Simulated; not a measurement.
A set of 12 reactions (group exchange), with CCSD(T)/CBS values in kJ/mol:

```csv
reaction,ΔE
`[SiH3][NH][AlH][SiH2]Cl` + `C[SiH3]` → `[SiH3][CH2][AlH][SiH2]Cl` + `N[SiH3]`,101.4
`[F][AlH][PH2]` + SiH₄ → `[SiH3][AlH][PH2]` + H–F,180.7
`CO/C(F)=[CH]/[AlH2]` + `FB(F)[SiH3]` → `F[B]([AlH2])[SiH3]` + `CO/C(F)=C/F`,347.3
`C#CCC(C)=O` + `C#[C][AlH2]` → `C#CC#[C][AlH2]` + `CC(C)=O`,-34.4
`C[BH][GeH2][SiH3]` + `F[CH2][ZnH]` → `[CH3][Zn][CH2]F` + `[BH2][GeH2][SiH3]`,19.7
`CSB[TeH]` + `C[CH2][AlH2]` → `C[CH2][AlH][TeH]` + `BSC`,-77.3
`[OH][Zr]([F])([F])[SeH]` + CH₄ → `[CH3][Zr]([OH])([F])[F]` + H₂Se,148.4
`C[Si](O)(S)BF` + CH₃OH → `C[SiH](O)S` + `COBF`,-188.1
`CCC(C)C` + `O[SiH2][SiH2]O` → `C[SiH](O)[SiH2]O` + `CC(C)C`,-50.2
`C=CB(Cl)CO` + CH₄ → `C=CB(C)Cl` + CH₃OH,-2.2
`C=C(C)[TeH]` + `OCF` → `OC(F)[TeH]` + `C=CC`,17.1
`O[SiH2][CH2][GeH3]` + CH₃OH → `OC[CH2][GeH3]` + `O[SiH3]`,44.2
```

Calculated with an electronic-structure code (gas phase, PBE0-D4/def2-TZVP geometries, no zero-point term in ΔE). CCSD(T)/CBS is the MP2 limit (def2-TZVPP, def2-QZVPP) plus CCSD(T) − MP2 in def2-TZVPP, frozen cores. This one scheme is used for every species. Double bonds are as drawn, so ΔE can hold a change between cis and trans. Functionals use def2-TZVPP. B3LYP here is the variant with VWN-RPA as its local correlation; programs differ in this. Elements past krypton have def2 core potentials. For Ge, Se, Te, Zr outer-core shells are correlated without core-valence functions, which leaves a few kJ/mol of doubt a bond. Scalar relativity is left out up to krypton. Each species was taken in one conformer, which may not be the lowest. Close contacts that the SMILES don't draw, and that count in the energies: Cl···Al 2.50 Å in `[SiH3][CH2][AlH][SiH2]Cl`.

Problem. Give the mean, mean absolute and largest difference (level minus CCSD(T)/CBS, kJ/mol) for: PBE-D4, r2SCAN-D4, B3LYP-D4, ωB97M-V, B2PLYP, PBE0, B3LYP, SCS-MP2/def2-TZVPP, CCSD/def2-TZVPP, HF/def2-QZVPP, SCS-MP2/def2-QZVPP, HF/CBS(def2), MP2/CBS(def2), CCSD/CBS(def2). (An estimate is asked.)

Solution. The calculation gave: 
| level | mean | mean absolute | largest |
| --- | --- | --- | --- |
| PBE-D4 | -5.0 | 9.9 | -22.1 |
| r2SCAN-D4 | -1.6 | 5.5 | -20.9 |
| B3LYP-D4 | -0.8 | 4.5 | -15.7 |
| ωB97M-V | -0.1 | 4.3 | 8.9 |
| B2PLYP | 0.1 | 4.9 | -13.8 |
| PBE0 | -3.9 | 5.9 | -15.3 |
| B3LYP | -2.3 | 6.2 | -19.6 |
| SCS-MP2/def2-TZVPP | 2.6 | 5.1 | 13.0 |
| CCSD/def2-TZVPP | 0.8 | 2.0 | 5.5 |
| HF/def2-QZVPP | 3.4 | 9.5 | 27.4 |
| SCS-MP2/def2-QZVPP | 2.4 | 4.8 | 13.8 |
| HF/CBS(def2) | 3.5 | 9.5 | 27.5 |
| MP2/CBS(def2) | 2.3 | 5.6 | 22.6 |
| CCSD/CBS(def2) | 0.3 | 1.7 | 4.2 |

The largest T1 diagnostic in the set is 0.017, for `[CH3][Zr]([OH])([F])[F]` (customary mark 0.02).

CCSD(T)/CBS is a level of theory with its own doubt, and the functionals carry their triple-zeta basis error, so these figures describe this set and don't rank the functionals.

Wall-clock times of runs on species here (2 to 17 atoms): PBE-D4/def2-TZVPP single point (45 runs), 0.2 to 20 s each on 2 to 4 threads, plus one NVIDIA H100 GPU for 2 of the runs; B3LYP-D4/def2-TZVPP single point (45 runs), 0.25 to 16 s each on 2 to 4 threads, plus one NVIDIA H100 GPU for 2 of the runs; B97M-V/def2-TZVPP single point (33 runs), 0.45 to 18 s each on 2 to 4 threads, plus one NVIDIA H100 GPU for one of the runs; CCSD(T)/def2-QZVPP single point (6 runs), 0.75 to 87 s each on 2 to 4 threads; PBE0-D4/def2-TZVP relaxation (45 runs), 0.76 s to 1.9 min each on 2 to 4 threads, plus one NVIDIA H100 GPU for 4 of the runs; PBE0-D4/def2-TZVP vibrational analysis (32 runs), 1.2 s to 4.9 min each on 2 to 4 threads, plus one NVIDIA H100 GPU for one of the runs. They ran on various AMD EPYC, Arm Neoverse and Intel Xeon processors (where recorded). Some hosts and some GPUs were shared with other jobs. The program was a development build.
